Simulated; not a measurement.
Program: an electronic-structure code.

Input:

```yaml
accuracy: low
crystal:
  lattice:
    - [5.9, 0.0, 0.0]
    - [2.95, 5.10955, 0.0]
    - [0.0, 0.0, 15.6846]
  atoms:
    - { symbol: Ti, position: [0.0, 0.0, 0.06375682] }
    - { symbol: Ti, position: [0.50000001, 0.0, 0.06375682] }
    - { symbol: Ti, position: [1.0e-08, 0.49999999, 0.06375682] }
    - { symbol: Ti, position: [0.50000001, 0.49999999, 0.06375682] }
    - { symbol: Ti, position: [-0.17320243, 0.32319685, 0.19623171] }
    - { symbol: Ti, position: [0.34055005, 0.32656632, 0.19912974] }
    - { symbol: Ti, position: [-0.18319224, 0.81668175, 0.1914518] }
    - { symbol: Ti, position: [0.29790802, 0.8436412, 0.21082044] }
    - { symbol: Ti, position: [-0.06495201, 0.02768299, 0.34251285] }
    - { symbol: Ti, position: [0.53423717, 0.02029606, 0.34809937] }
    - { symbol: Ti, position: [0.01393939, 0.52360209, 0.345628] }
    - { symbol: Ti, position: [0.48226816, 0.54876264, 0.34726539] }
basis:
  ecutwfc: 420.0
kpoints:
  mp_grid: { grid: [2, 2, 1] }
hamiltonian:
  xc: pbe
  dispersion: d3bj
scf:
  occupations: { method: fermi_dirac, width: 0.05 }
  lower_state_search: "off"
  max_iter: 54
md:
  timestep: 3
  n_steps: 25
  ensemble: nve
  temperature: 1050.0
  initial_velocities: maxwell_boltzmann
  seed: 383063
  friction: 0.01
  constraints: [{ sites: [0, 1, 2, 3] }]
```

Command:

```bash
$ dft run input.yaml --threads 1 --pin off --max-ram 3072MiB --backend cpu --events-out ev --progress --plain --runs-dir out
```

Problem. What happens when this is run?

Solution. The program refused the input.

```
Error: invalid value for `md.friction`: only applies to ensemble: nvt_langevin or npt_langevin — drop it or switch ensemble
```

The PBE-D3(BJ) dynamics run behind this (12 atoms in its input) lasted 0.02 s of wall time on one thread of Arm Neoverse V1. The host was shared with other jobs. The program was a development build.
